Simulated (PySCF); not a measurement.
Highest harmonic wavenumber (cm⁻¹) of eight silicon and germanium compounds: PBE-D3(BJ) beside PBE0-D3(BJ), computed with PySCF for isolated molecules in the bases named; differences from unrounded values. The eight are the first of their class met in an unordered collection, after screening for sound electronic states; none was chosen by its value. Each level has its own optimised geometry.

| molecule | basis | PBE0-D3(BJ) | PBE-D3(BJ) | difference |
|---|---|---|---|---|
| Cl3HOSi, SMILES O[Si](Cl)(Cl)Cl | def2-SVP | 3923 | [?] | [?] |
| CH₇FO₂Si₂, SMILES O[SiH2][C@@H](O)[SiH2]F | def2-SVP | 3868 | 3688 | -180 |
| C2H3ClF2Si, SMILES F[SiH](F)/C=C\Cl | def2-SVP | 3223 | 3125 | -97 |
| C₃H₉FOSi, SMILES CCOC[SiH2]F | def2-SVP | 3170 | 3080 | -90 |
| C2H7BO2Si, SMILES B(O)(O)/C=C/[SiH3] | def2-SVP | 3920 | 3738 | -181 |
| CH₇GeNOSi, SMILES [OH][Ge@@H]1[CH2]N[SiH2]1 | def2-SVP | 3913 | [?] | [?] |
| Si(GeH3)(OH)3 (GeH₆O₃Si), SMILES O[Si](O)(O)[GeH3] | def2-SVP | 3934 | 3762 | -172 |
| C₂H₈Ge₂, SMILES [GeH3]/[CH]=[CH]/[GeH3] | def2-SVP | 3146 | [?] | [?] |

Q: Complete the blanks. (An estimate is asked for; the answer gives what the named calculation found.)

A: 
- C₂H₈Ge₂, SMILES [GeH3]/[CH]=[CH]/[GeH3], PBE-D3(BJ): 3055
- C₂H₈Ge₂, SMILES [GeH3]/[CH]=[CH]/[GeH3], difference: -92
- CH₇GeNOSi, SMILES [OH][Ge@@H]1[CH2]N[SiH2]1, PBE-D3(BJ): 3735
- CH₇GeNOSi, SMILES [OH][Ge@@H]1[CH2]N[SiH2]1, difference: -178
- Cl3HOSi, SMILES O[Si](Cl)(Cl)Cl, PBE-D3(BJ): 3754
- Cl3HOSi, SMILES O[Si](Cl)(Cl)Cl, difference: -168

PBE-D3(BJ) lies below PBE0-D3(BJ) in 8 and above it in 0 of the eight; the mean signed difference is -145 and the largest -181 cm⁻¹.
